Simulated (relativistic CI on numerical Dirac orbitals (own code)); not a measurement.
## Cm78+: computed level list

These numbers are calculated, not measured: Dirac-Coulomb-Breit CI, KLI orbitals optimised for each configuration, model QED, unscaled Slater integrals (own radial code, finite nucleus).

CI space (outside the closed core [Ne]): 3s2 3p6, 3s2 3p5 3d, 3s 3p6 3d, 3s2 3p5 4s, 3s2 3p5 4p, 3s2 3p5 4d, 3s2 3p5 4f, 3s 3p6 4s, 3p6 3d2, 3p5 3d3, 3p5 3d2 4s, 3p5 3d2 4p, 3p5 3d2 4d, 3p5 3d2 4f, 3p6 3d 4s, 3p5 3d 4s2, 3p5 3d 4s 4p, 3p5 3d 4s 4d, 3p5 3d 4s 4f. Double excitations out of closed p, d and f shells are left out; levels of such configurations are missing from the list, as are those of other unlisted configurations, and high levels can miss mixing partners.

| No. | Configuration | Term | J | E (eV) | % | Next component (%) | Landé g |
| --- | --- | --- | --- | --- | --- | --- | --- |
| 1 | 3s2 3p6 | 1S | 0 | 0.00 | 100 |  |  |
| 2 | 3s2 3p5 3d | 3P° | 0 | 334.54 | 100 |  |  |
| 3 | 3s2 3p5 3d | 3P° | 1 | 352.12 | 61 | 36 3D° | 1.101 |
| 4 | 3s2 3p5 3d | 3F° | 3 | 354.41 | 54 | 39 1F° | 1.044 |
| 5 | 3s2 3p5 3d | 3D° | 2 | 361.08 | 53 | 19 3F° | 1.047 |
| 6 | 3s2 3p5 3d | 3F° | 4 | 605.82 | 100 |  | 1.227 |
| 7 | 3s2 3p5 3d | 1D° | 2 | 614.22 | 47 | 43 3P° | 1.188 |
| 8 | 3s2 3p5 3d | 3D° | 3 | 629.44 | 71 | 27 1F° | 1.215 |
| 9 | 3s2 3p5 3d | 1P° | 1 | 670.69 | 59 | 25 3P° | 1.018 |
| 10 | 3s2 3p5 3d | 3F° | 2 | 1608.23 | 74 | 21 1D° | 0.741 |
| 11 | 3s2 3p5 3d | 3D° | 1 | 1661.17 | 47 | 38 1P° | 0.815 |
| 12 | 3s2 3p5 3d | 3P° | 2 | 1872.75 | 47 | 36 3D° | 1.264 |
| 13 | 3s2 3p5 3d | 3F° | 3 | 1879.59 | 44 | 34 1F° | 1.087 |
| 14 | 3s 3p6 3d | 3D | 1 | 1946.66 | 100 |  | 0.478 |
| 15 | 3s 3p6 3d | 3D | 2 | 1957.16 | 65 | 35 1D | 1.083 |
| 16 | 3s 3p6 3d | 3D | 3 | 2207.75 | 100 |  | 1.310 |
| 17 | 3s 3p6 3d | 1D | 2 | 2228.15 | 65 | 35 3D | 1.038 |
| 18 | 3p6 3d2 | 3F | 2 | 3916.37 | 70 | 26 1D | 0.763 |
| 19 | 3p6 3d2 | 3P | 0 | 3952.83 | 64 | 36 1S |  |
| 20 | 3p6 3d2 | 3F | 3 | 4172.03 | 100 |  | 1.061 |
| 21 | 3p6 3d2 | 3P | 2 | 4187.42 | 50 | 26 1D | 1.150 |
| 22 | 3p6 3d2 | 1G | 4 | 4191.46 | 76 | 24 3F | 1.036 |
| 23 | 3p6 3d2 | 3P | 1 | 4195.80 | 100 |  | 1.480 |
| 24 | 3p5 3d3(2D) | 3D° | 2 | 4256.94 | 28 | 16 5F° | 1.059 |
| 25 | 3p5 3d3(2D) | 3P° | 1 | 4267.17 | 24 | 23 3D° | 1.024 |
| 26 | 3p5 3d3(2D) | 3P° | 0 | 4270.73 | 51 | 41 5D° |  |
| 27 | 3p5 3d3(2D) | 3F° | 3 | 4270.73 | 26 | 19 3G° | 1.042 |
| 28 | 3s2 3p5 4s | 3P° | 2 | 4284.18 | 100 |  | 1.478 |
| 29 | 3s2 3p5 4s | 1P° | 1 | 4289.95 | 66 | 34 3P° | 1.142 |
| 30 | 3s2 3p5 4p | 3P | 1 | 4412.78 | 50 | 31 3S | 1.486 |

Energies count from the lowest computed level; ° marks odd parity. Percentages are summed over parent terms; the parents shown are those of the largest component, closed shells are left out there.

The mean weight of the leading LS term, summed over parents, in these 30 levels is 66 %, and that of the leading jj configuration (from the same eigenvectors) 100 %, so jj coupling describes them better and the LS labels are nominal.

At this charge energies of transitions that change n are usually good to better than 1 %, and those within a shell (Δn = 0) to a few per cent.

LS names give the leading component of a level, which can be under half, so a name can repeat, a term be missing and a line seem to break the LS rules.

Timing: the calculation behind this took 1.8 s of wall time on one thread of Arm Neoverse V1. The host was shared with other jobs, which can slow a run.
